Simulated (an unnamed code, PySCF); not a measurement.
Species: SnH$_{2}$ (charge 0, triplet). SMILES: [SnH2]
Geometry: optimised at B3LYP-D3(BJ)/def2-TZVP (unnamed code).

Quantity: vertical singlet-triplet gap (E(singlet) - E(triplet); the singlet is one closed-shell determinant, which may describe it poorly; each state is the SCF solution reached for its spin; for the singlet the Hartree-Fock reference is unstable and T1 is 0.013), in eV. Correlated levels leave the core frozen; radicals and triplets are spin-unrestricted; no spin-orbit term is included. The frozen core is the preceding noble-gas configuration, with the filled d and f shells of earlier blocks. In def2 rows, elements after Kr have scalar-relativistic effective core potentials. Basis-set limits of correlation are two-point, X^-3; Hartree-Fock from the larger set.

CCSD(T)/CBS(def2-TZVPPD,def2-QZVPPD) (unnamed code) gives -0.70 eV.

Q: Another calculation gave -0.67 eV. Which level was it?
A) wB97X-V/def2-TZVPD (unnamed code)
B) M06-2X/def2-TZVPD (PySCF)
C) PBE0/def2-TZVPD (unnamed code)

A: C, PBE0/def2-TZVPD (unnamed code). The others give -0.88 (wB97X-V), -0.49 (M06-2X) eV.
